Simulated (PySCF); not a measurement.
# How methods differ on the fine-structure interval of Db⁹²⁺

Db⁹²⁺ [Ne] 3s2 3p1 [3p1/2^1, M_J = 1/2] → Db⁹²⁺ [Ne] 3s2 3p1 [3p3/2^1, M_J = 3/2], as a difference of total energies. All numbers are calculated (PySCF 2.14, the two-component X2C-1e Hamiltonian, in an even-tempered Gaussian basis (17 s from 44 bohr⁻², ratio 2.4; 15 p from 57 bohr⁻², ratio 2.4; 4 d from 180 bohr⁻², ratio 2.6; 4 f from 270 bohr⁻², ratio 2.6)). Correlated levels: 1s2 frozen; the 48 highest virtual spinors dropped. "Screened" scales the spin-orbit matrix elements by Boettger's factors to mimic the two-electron term; Breit and QED terms are absent.

```csv
method,fine-structure interval (cm⁻¹)
GHF (screened spin-orbit),17133000
GMP2 (screened spin-orbit),17121000
GHF (bare spin-orbit),17572000
```
